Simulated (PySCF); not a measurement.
Si(H)(Vi)(OH)(OEt), SMILES O[SiH](C=C)OCC (GFN2-xTB optimised geometry):

```
17

Si    -0.677    -1.101     0.000
O     -1.343    -1.899    -1.259
C      1.201    -1.101     0.000
C      1.928    -2.164    -0.303
O     -0.987     0.494     0.000
C     -2.235     1.129    -0.065
C     -2.045     2.596    -0.419
H     -1.321    -1.820     1.093
H     -1.036    -1.771    -2.154
H      1.711    -0.190     0.283
H      1.466    -3.098    -0.582
H      3.008    -2.160    -0.289
H     -2.731     1.035     0.909
H     -2.865     0.633    -0.813
H     -3.008     3.098    -0.456
H     -1.558     2.685    -1.387
H     -1.419     3.078     0.327
```

Computed with B3LYP/def2-SVP (PySCF 2.14.0).

Task: What are the frontier orbital energies and the dipole moment?

Result: HOMO-2 -8.06 eV, HOMO-1 -7.75 eV, HOMO -7.62 eV, LUMO -0.40 eV, LUMO+1 1.31 eV; dipole moment 1.31 D.

On the same geometry PBE/def2-SVP (PySCF) gives HOMO-2 -6.81 eV, HOMO-1 -6.69 eV, HOMO -6.42 eV, LUMO -1.23 eV, LUMO+1 0.72 eV; dipole moment 1.34 D.

Meta-Löwdin charges at B3LYP/def2-SVP: Si1 1.15, O2 -0.71, C3 -0.35, C4 -0.18, O5 -0.62, C6 0.06, C7 -0.28, H8 -0.16, H9 0.33, H10 0.11, H11 0.09, H12 0.10, H13 0.08, H14 0.08, H15 0.10, H16 0.10, H17 0.10.
